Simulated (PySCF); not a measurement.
Fill in the blanks.

BMe2(NMe2), C4H12BN.
InChI=1S/C4H12BN/c1-5(2)6(3)4/h1-4H3

```json
{"property": "rotational constants A, B, C", "level": "PBE0-D3(BJ)/def2-SVP", "value": "4.188, 3.018, 1.835 GHz"}
{"property": "dipole moment", "level": "B3LYP/def2-SVPD", "value": "1.25 D"}
{"property": "HOMO energy", "level": "B3LYP/def2-SVPD", "value": "-6.72 eV"}
{"property": "LUMO energy", "level": "B3LYP/def2-SVPD", "value": "?"}
{"property": "lowest singlet excitation", "level": "TDDFT B3LYP/def2-SVPD", "value": "5.97 eV (208 nm, f = 0.014)"}
{"property": "strongest line among the 10 lowest singlet transitions", "level": "TDDFT B3LYP/def2-SVPD", "value": "?"}
{"property": "lowest triplet excitation (Tamm–Dancoff)", "level": "TDA B3LYP/def2-SVPD", "value": "?"}
{"property": "static isotropic polarisability", "level": "B3LYP/def2-SVPD", "value": "75.2 au"}
{"property": "vertical ionisation energy", "level": "ΔSCF B3LYP/def2-SVPD", "value": "?"}
{"property": "electronic spatial extent ⟨r²⟩ about the centre of nuclear charge", "level": "B3LYP/def2-SVPD", "value": "736 bohr²"}
{"property": "13C chemical shifts (computed TMS as zero) by class", "level": "GIAO B3LYP/pcSseg-1", "value": "?"}
{"property": "1H chemical shifts (computed TMS as zero) by class", "level": "GIAO B3LYP/pcSseg-1", "value": "2.67 (6 H), 0.42 (6 H) ppm"}
{"property": "isotropic shieldings of nuclei other than C and H, by class", "level": "GIAO B3LYP/pcSseg-1", "value": "?"}
{"property": "largest of the computed one-bond spin–spin couplings (means over like bonds)", "level": "B3LYP/pcJ-1, spin–dipole term left out for some pairs", "value": "?"}
```

Electronic properties: PySCF, gas phase, density fitting. Isolated species at its PBE0-D3(BJ)/def2-SVP geometry, gas phase. NMR classes are plain means over equivalent atoms (diastereotopic ones count apart unless rotation or inversion swaps them), as if these changed places fast; in this geometry the members of some classes differ.

Q: Give the lowest triplet excitation (Tamm–Dancoff).

A: 5.42 eV.

Q: Give the LUMO energy.

A: 0.15 eV.

Q: What is the strongest line among the 10 lowest singlet transitions?

A: S2 at 6.79 eV (183 nm, f = 0.285).

Q: What are the largest of the computed one-bond spin–spin couplings (means over like bonds)?

A: 13C–1H +139.5 (×6), 13C–1H +123.1 (×6), 13C–11B +59.3 (×2), 15N–11B -30.2, 15N–13C -11.0 (×2) Hz.

Q: The vertical ionisation energy?

A: 8.87 eV.

Q: Give the isotropic shieldings of nuclei other than C and H, by class.

A: 52 (1 B), 140 (1 N) ppm.

Q: The 13C chemical shifts (computed TMS as zero) by class?

A: 40.5 (2 C), 6.4 (2 C) ppm.

The dipole matches unit charges of opposite sign 0.26 Å apart (1 e·Å = 4.8032 D). No computed singlet falls in the visible range (750 to 380 nm, 1.65 to 3.26 eV); S1 lies 2.71 eV above its blue end. The vertical singlet–triplet gap S1 − T1 is 0.55 eV (TDDFT singlet less Tamm–Dancoff triplet; S1: HOMO→LUMO, weight 0.99; T1: HOMO→LUMO+1, weight 0.96). With B = h/(8π²I), that is 505.379 GHz u Å² over I, the principal moments of inertia are 120.7, 167.5 and 275.5 u Å² (most abundant isotopes).

Wall times with 18 atoms in the input: B3LYP/pcSseg-1 NMR shielding, 16 s; PBE0-D3(BJ)/def2-SVP geometry optimisation, 63 s; TDDFT B3LYP/def2-SVPD, 67 s; B3LYP/pcJ-1 indirect spin-spin coupling, 69 s. They ran on one thread of Arm Neoverse V1. This isn't a like-for-like benchmark. The hosts were shared, so the times are rough.
